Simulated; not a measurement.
Values are calculated unless marked as measured or tabulated.
Bi4+, 79 electrons, occupied as [Kr] 4d10 4f14 5s2 5p5 5d10 6s1 6p1 (not the ground configuration). Code: a radial shooting solver on a logarithmic mesh with Libxc functionals. Model: Dirac Kohn-Sham, LDA (Slater exchange, Perdew-Zunger correlation), spin-unpolarised, spherical densities, point nucleus; open shells fill j = l - 1/2 first.

Unscreened Slater integrals over Kohn-Sham orbitals (hartree). Large and small components are both included. Empty in this configuration: 6p3/2.

integral            value
F0(6p1/2,6p1/2)   0.42029
F0(6p1/2,6s1/2)   0.44314
G1(6p1/2,6s1/2)   0.30279
F0(6p1/2,5d5/2)   0.50090
G3(6p1/2,5d5/2)  0.072205
F0(6p1/2,5d3/2)   0.50343
G1(6p1/2,5d3/2)  0.077805
F0(6p1/2,6p3/2)   0.40202
G2(6p1/2,6p3/2)   0.21555
F0(6s1/2,6s1/2)   0.47193
F0(6s1/2,5d5/2)   0.54974
G2(6s1/2,5d5/2)   0.11804
F0(6s1/2,5d3/2)   0.55313
G2(6s1/2,5d3/2)   0.10839
F0(6s1/2,6p3/2)   0.42071
G1(6s1/2,6p3/2)   0.25851
F0(5d5/2,5d5/2)   0.75419
F2(5d5/2,5d5/2)   0.39798
F4(5d5/2,5d5/2)   0.26773
F0(5d5/2,5d3/2)   0.76531
F2(5d5/2,5d3/2)   0.40343
G2(5d5/2,5d3/2)   0.40271
G4(5d5/2,5d3/2)   0.27101
F0(5d5/2,6p3/2)   0.46694
F2(5d5/2,6p3/2)   0.16106
G1(5d5/2,6p3/2)  0.057460
G3(5d5/2,6p3/2)  0.052322
F0(5d3/2,5d3/2)   0.77707
F2(5d3/2,5d3/2)   0.40989
F0(5d3/2,6p3/2)   0.46905
F2(5d3/2,6p3/2)   0.15683
G1(5d3/2,6p3/2)  0.051913
G3(5d3/2,6p3/2)  0.048505
F0(6p3/2,6p3/2)   0.38682
F2(6p3/2,6p3/2)   0.21400

The run behind this took 0.17 s on one thread (processor not recorded).
